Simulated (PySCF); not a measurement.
Species: C4H3F2NSe.
Structure used (GFN2-xTB), in Å, numbered top down from 1:
```
atom  x, y, z in Å
C1    -1.7300   -0.0124   -0.1539
C2    -0.2910    0.3474   -0.0380
N3     0.0882    1.5926   -0.0401
Se4    1.8543    1.7745    0.1104
C5     1.9806   -0.0759    0.1743
F6     3.1353   -0.7195    0.2936
C7     0.7377   -0.6307    0.0805
F8     0.4837   -1.9455    0.0950
H9    -2.0392   -0.5881    0.7172
H10   -2.3269    0.8908   -0.2287
H11   -1.8874   -0.6306   -1.0363
```

The closed-shell SCF was solved with PySCF and density fitting under several settings on one GFN2-xTB geometry (grid level 2 and gas phase unless stated).

| settings | basis functions | SCF cycles | E (Eh) | HOMO (eV) | LUMO (eV) | dipole (D) |
| --- | --- | --- | --- | --- | --- | --- |
| PBE0/pcSseg-1 | 175 | 13 | -2809.1636 | -7.40 | -1.15 | 0.36 |
| wB97X-D/def2-SVPD | 211 | 13 | -2809.5266 | -9.16 | 0.46 | 0.49 |

Q: Estimate the rows for these settings: (1) BHandHLYP/aug-pcSseg-1, IEF-PCM tetrahydrofuran, energy threshold 1e-06 Eh, fitting basis def2-universal-jkfit; (2) PBE0/pcseg-1; (3) wB97X-D/cc-pVDZ, level shift 0.3 Eh.

A: 
```csv
settings,basis functions,SCF cycles,E (Eh),HOMO (eV),LUMO (eV),dipole (D)
"BHandHLYP/aug-pcSseg-1, IEF-PCM tetrahydrofuran, energy threshold 1e-06 Eh, fitting basis def2-universal-jkfit",259,8,-2809.6731,-8.22,-0.21,0.53
PBE0/pcseg-1,140,12,-2809.0895,-7.45,-1.19,0.40
"wB97X-D/cc-pVDZ, level shift 0.3 Eh",140,16,-2810.0930,-8.93,0.88,0.31
```

Q: Over all rows, what range does the HOMO–LUMO gap span?

A: From 6.25 eV (PBE0/pcSseg-1) to 9.81 eV (wB97X-D/cc-pVDZ, level shift 0.3 Eh). The functional of the narrowest has 25 % exact exchange, that of the widest range-separated exact exchange.

Q: And the dipole moment?

A: From 0.31 D (wB97X-D/cc-pVDZ, level shift 0.3 Eh) to 0.53 D (BHandHLYP/aug-pcSseg-1, IEF-PCM tetrahydrofuran, energy threshold 1e-06 Eh, fitting basis def2-universal-jkfit); the largest is 1.71 times the smallest, and the median is 0.40 D.

Q: Compare two rows with the functional wB97X-D: wB97X-D/def2-SVPD and wB97X-D/cc-pVDZ, level shift 0.3 Eh. Which energy is lower, and by how much?

A: wB97X-D/cc-pVDZ, level shift 0.3 Eh (140 functions) lies 0.5664 Eh or 355 kcal/mol below wB97X-D/def2-SVPD (211 functions). The smaller set gives the lower energy; the two sets aren't nested, so the variational bound doesn't order them by size.

wB97X-D ran without the empirical dispersion term, which would shift the total energy alone. Cycle counts include a coarse-grid stage where the run had one. The species at its GFN2-xTB geometry.

Time and hardware: 5 timed runs behind this (inputs of 11 atoms) took 8.6 to 48 s of wall time each (median 17 s), on one thread of various AMD EPYC, Arm Neoverse and Intel Xeon processors. For example: PBE0/pcseg-1 NMR shielding, 8.6 s; PBE0/pcSseg-1 NMR shielding, 17 s; BHandHLYP/aug-pcSseg-1 NMR shielding, 20 s; TDDFT wB97X-D/def2-SVPD, 48 s. The times give a sense of scale, and aren't a controlled comparison. The hosts were shared with other jobs.
